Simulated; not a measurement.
Compare A (`[CH3][Al]([OH])[SiH2]F`) with its isomer B (`C[O][Al]([F])[SiH3]`).

Program: an electronic-structure code. Geometries: PBE0-D4/def2-TZVP. ΔE: electronic, gas phase. CBS: MP2 limit from def2 TZ/QZ plus the TZ coupled-cluster correction, frozen cores. Functionals use def2-TZVPP. B3LYP here is the variant with VWN-RPA as its local correlation; programs differ in this. One conformer a species, not always the lowest.

(1) Which is lower in electronic energy at CCSD(T)/CBS, and by how much? (Best estimate.)

(2) Give E(B) − E(A) in kJ/mol with PBE-D4, r2SCAN-D4, HF/def2-TZVPP, CCSD(T)/def2-SVP, MP2/def2-TZVPP, B3LYP, CCSD(T)/def2-TZVPP. (Best estimate.)

(3) Does the order hold for the free energy at 298.15 K (harmonic terms from PBE0-D4)? (Best estimate.)

Largest T1 diagnostic: 0.013.

Answers

(1) The program gave: A, by 30.4 kJ/mol.

(2) The program gave: PBE-D4 27.9, r2SCAN-D4 28.9, HF/def2-TZVPP 17.7, CCSD(T)/def2-SVP -9.8, MP2/def2-TZVPP 31.8, B3LYP 24.3, CCSD(T)/def2-TZVPP 25.6. The order is the other way round with CCSD(T)/def2-SVP.

(3) Computed: Yes: G(B) − G(A) = +30.1 kJ/mol, for one conformer each. Modes under 60 cm⁻¹, often nearly free rotors, make the harmonic entropy too high.

In def2-TZVPP, CCSD(T) changes the Hartree–Fock value by +7.9 kJ/mol (the triples alone add +0.8 kJ/mol) and MP2 by +14.1 kJ/mol. At CCSD(T), def2-SVP lies −40.2 kJ/mol from the extrapolated value and def2-TZVPP −4.8 kJ/mol.

Wall-clock times of runs on species here (11 atoms): PBE-D4/def2-TZVPP single point (2 runs), 2.4 to 2.5 s each; CCSD(T)/def2-SVP single point (2 runs), 2.4 to 4.4 s each; PBE0-D4/def2-TZVP relaxation (2 runs), 76 to 91 s each; CCSD(T)/def2-TZVPP single point (2 runs), 2.5 to 2.6 min each. They ran on 4 threads of Arm Neoverse V1 or Arm Neoverse V2 (where recorded). Some hosts were shared, so the times are rough. The program was a development build.
